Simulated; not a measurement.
The mean radii <r> (bohr) of the occupied orbitals of an atom or ion are listed with their occupations. Method: non-relativistic Kohn-Sham, PBE, spin-polarised, spherical densities, point nucleus; computed with a radial shooting solver on a logarithmic mesh with Libxc functionals.

orbital  occ.      <r>
1s up       1  0.01496
1s down     1  0.01496
2s up       1  0.06240
2s down     1  0.06240
2p up       3  0.05256
2p down     3  0.05256
3s up       1   0.1541
3s down     1   0.1541
3p up       3   0.1458
3p down     3   0.1458
3d up       5   0.1258
3d down     5   0.1258
4s up       1   0.3222
4s down     1   0.3222
4p up       3   0.3199
4p down     3   0.3199
4d up       5   0.3124
4d down     5   0.3123
4f up       7   0.2920
4f down     7   0.2919
5s up       1   0.6193
5s down     1   0.6192
5p up       3   0.6323
5p down     3   0.6323
5d up       5   0.6601
5d down     3   0.6603

Name the element and its charge. Open shells, if any, are filled with parallel spins first.

Answer. Z = 101, mendelevium, charge +25: Md25+ in [Xe] 4f14 5d8. The 1s radius gives Z: for a bare nucleus <r> = 1.5/Z, 0.01485 bohr for Z = 101, and screening makes it slightly larger (0.01496 here). The occupations add up to 76, and the charge is Z minus that.

The run behind this took 0.24 s on one thread (processor not recorded).
